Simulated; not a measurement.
Ce2+, 56 electrons, occupied as [Xe] 4f2. Calculated with a radial shooting solver on a logarithmic mesh with Libxc functionals: Dirac Kohn-Sham, LDA (Slater exchange, Perdew-Wang correlation), spin-unpolarised, spherical densities, point nucleus; open shells fill j = l - 1/2 first.

Spin-orbit splittings of the eigenvalues, e(l+1/2) - e(l-1/2), with zeta = 2 splitting/(2l+1) and mean radii in bohr:

shell  occ.  splitting (eV)  zeta (eV)  <r> j=l-1/2  <r> j=l+1/2
2p        6           446.1      297.4      0.08797      0.09418
3p        6           87.64      58.43       0.2683       0.2805
3d       10           18.85      7.540       0.2514       0.2552
4p        6           18.83      12.55       0.6581       0.6861
4d       10           3.271      1.308       0.7443       0.7544
4f        2          0.2909    0.08312        1.209        1.226
5p        6           2.633      1.755        1.736        1.820

The calculation behind this took 0.2 s of wall time on one thread (processor not recorded).
